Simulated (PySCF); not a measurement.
F6Mo, charge +1, doublet, at a GFN2-xTB geometry (such geometries of metal compounds can be far from the true shape) (the multiplicity is a formal guess) (all electrons, no relativity).

The PySCF input:
```python
from pyscf import gto, scf, dft

mol = gto.Mole()
mol.atom = '''
    Mo    0.00000000    0.00000000    0.00000000
    F     1.04528323   -0.44122247   -1.33014128
    F    -1.04528323    0.44122247    1.33014128
    F    -1.11130874    0.74998149   -1.12209214
    F    -0.85378333   -1.51638406   -0.16793906
    F     0.85378333    1.51638406    0.16793906
    F     1.11130874   -0.74998149    1.12209214
'''
mol.basis = '3-21g'
mol.charge = 1
mol.spin = 1
mol.verbose = 4
mol.build()

mf = dft.UKS(mol)
mf.xc = 'b3lyp'
mf.kernel()
```

Question: Give the <S^2> at the level PySCF with B3LYP/3-21G.

Answer: 0.756

Question: Estimate the nuclear repulsion energy that B3LYP/3-21G returns for this input.

Answer: 931.2887 Eh

Question: Give the number of basis functions at the level B3LYP/3-21G.

Answer: 90

Question: What is the computed HOMO energy (B3LYP/3-21G)?

Answer: -18.85 eV

Question: What Mulliken (on the basis functions themselves) charges in atom order does B3LYP/3-21G give?

Answer: Mo1 1.75, F2 -0.13, F3 -0.13, F4 -0.12, F5 -0.13, F6 -0.13, F7 -0.12

These values belong to the state on which the SCF converged, which isn't shown to be the lowest.
